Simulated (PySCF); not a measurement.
C2H10Al2O6, neutral, multiplicity 1. Atoms are numbered in the order given.

```xyz
20

Al    -0.0028    -0.0070     1.4026
Al     0.0028     0.0070    -1.4026
O     -0.5135     1.0880     0.0075
C     -0.6037     2.5096     0.0223
H     -0.0875     2.8998     0.9123
H     -1.6594     2.8223     0.0392
H     -0.1190     2.9160    -0.8788
O      1.2643     0.8028     2.2233
H      1.3738     0.7329     3.1753
O     -1.1902    -0.7711     2.3717
H     -1.9876    -1.1944     2.0446
O      0.5135    -1.0880    -0.0075
C      0.6037    -2.5096    -0.0223
H      0.0875    -2.8998    -0.9123
H      0.1190    -2.9160     0.8788
H      1.6594    -2.8223    -0.0392
O      1.1902     0.7711    -2.3717
H      1.9876     1.1944    -2.0446
O     -1.2643    -0.8028    -2.2233
H     -1.3738    -0.7329    -3.1753
```
Charge 0, spin multiplicity 1.

Geometry optimised at B3LYP-D3(BJ)/def2-SVP. The isomer is the one that the SMILES or the coordinates give; other isomers of the formula were not compared. Other conformers were not sampled.

The numbers are results of PBE/def2-SVP in PySCF, not measurements.

Gas-phase values at a fixed geometry.

The total energy is -1017.39988 hartree, the point group comes out as Ci and the highest occupied level is -6.32 eV. The lowest empty level comes out as -0.48 eV and the orbital gap is 5.84 eV. The dipole moment is 0.00 D, the quadrupole, principal values (traceless, Buckingham form, about the centre of nuclear charge) is -9.78, -1.78, 11.56 D·Å and the mean static polarisability is 77.0 bohr³ (11.42 Å³). The polarisability, principal values is 70.4, 77.6, 83.2 bohr³.
